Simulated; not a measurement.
Consider the isomerisation: `NC1C[SiH2]1` → `C/N=C\[SiH3]`.

Computed with an electronic-structure code on PBE0-D4/def2-TZVP structures; ΔE is electronic, products minus reactants. CCSD(T)/CBS is the MP2 limit (def2-TZVPP, def2-QZVPP) plus CCSD(T) − MP2 in def2-TZVPP, frozen cores. DFT in def2-TZVPP. B3LYP here is the variant with VWN-RPA as its local correlation; programs differ in this. One conformer a species, not always the lowest.

CCSD(T)/CBS gives -20.0 kJ/mol.

Q: Another level gave -12.0 kJ/mol. Which?
A. CCSD/def2-TZVPP
B. BLYP/def2-TZVPP
C. r2SCANh/def2-TZVPP
D. B3LYP-D4/def2-TZVPP

A: C. r2SCANh -12.0, CCSD/def2-TZVPP -25.9, B3LYP-D4 -33.0, BLYP -42.7 kJ/mol.

Largest T1 diagnostic among the species: 0.012.

In def2-TZVPP, CCSD(T) changes the Hartree–Fock value by +24.2 kJ/mol (the triples alone add −0.3 kJ/mol) and MP2 changes it by +38.1 kJ/mol. At CCSD(T), def2-SVP lies −18.8 kJ/mol from the extrapolated value and def2-TZVPP −6.2 kJ/mol.

CCSD(T)/CBS has its own doubt, a few kJ/mol and more with outer-core shells, so smaller differences from it don't rank the levels.

Wall times of runs on species here (11 atoms): PBE0-D4/def2-TZVPP single point (2 runs), 3.8 to 4.4 s each; CCSD(T)/def2-TZVPP single point (2 runs), 8.3 to 8.4 min each. They ran on 2 threads of Arm Neoverse V1. The hosts were shared with other jobs. The program was a development build.
